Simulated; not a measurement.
An input meant for the cluster Ti3C3 (charge 0, singlet; atoms displaced at random, 0.03 Å in each coordinate).

```yaml
crystal:
  periodic: [true, true, true]
  atoms:
    - {symbol: Ti, position_ang: [0.549845, -1.773506, 0.528228]}
    - {symbol: Ti, position_ang: [-1.280319, -0.074306, 0.794981]}
    - {symbol: Ti, position_ang: [0.402877, 1.667473, -0.087167]}
    - {symbol: C, position_ang: [0.077331, -0.426729, -0.686020]}
    - {symbol: C, position_ang: [1.052315, 0.033870, 0.560077]}
    - {symbol: C, position_ang: [-0.865059, 0.600942, -1.079315]}
basis:
  gaussian: {orbitals: def2-SVP, fitting: {mean_field: cc-pVTZ-jkfit}, final_grid: {core_spheres: 8, valence_spheres: 7, degree: 23}}
hamiltonian: {xc: {name: PBEsol}}
```

```sh
$ dft run in.yaml --threads 4 --pin off --events-out ev --progress --plain --max-ram 4787MiB
```

Output, abridged:

```
Error: YAML parse error: error: line 2 column 3: crystal: missing field `lattice` (a structure is typed as `lattice` and `atoms`, a molecule's as `atoms` in Å alone, or read from a run's directory, `checkpoint`)
 --> <input>:2:3
1 | crystal:
2 |   periodic: [true, true, true]
3 |   atoms:
4 |     - {symbol: Ti, position_ang: [0.549845, -1.773506, 0.528228]}
```

Problem. Something in this input is off. What?

Solution. The species is marked periodic without a cell. The program refused the input.

Run time: the calculation behind this (6 atoms in its input) lasted 0.05 s of wall time on 4 threads of Arm Neoverse V1. The host was shared, so the time is rough. The program was a development build.
